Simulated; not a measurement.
Results at the PBE0-D4/def2-TZVP geometry: HOMO energy (B3LYP/def2-TZVPP) -7.04 eV; zero-point energy (PBE0-D4/def2-TZVP) 198.7 kJ/mol; HOMO energy (PBE0/def2-TZVPP) -7.26 eV.

Each molecule was computed in one conformer, which needn't be the lowest.

Which molecule gave them?
A. `FB1CBO1`
B. `CBOC=O`
C. `O[SiH]([SiH3])S`
D. `C=COBO`

D. The others give `CBOC=O`: -8.32, 192.7, -8.57; `O[SiH]([SiH3])S`: -7.36, 150.8, -7.61; `FB1CBO1`: -8.48, 131.7, -8.70.

B3LYP here is the variant with VWN-RPA as its local correlation; programs differ in this.

Wall times of runs on species here: PBE0-D4/def2-TZVP vibrational analysis (4 runs), 1.9 to 2.6 min each. They ran on 2 threads of various AMD EPYC, Arm Neoverse and Intel Xeon processors. Shared hosts; development build.
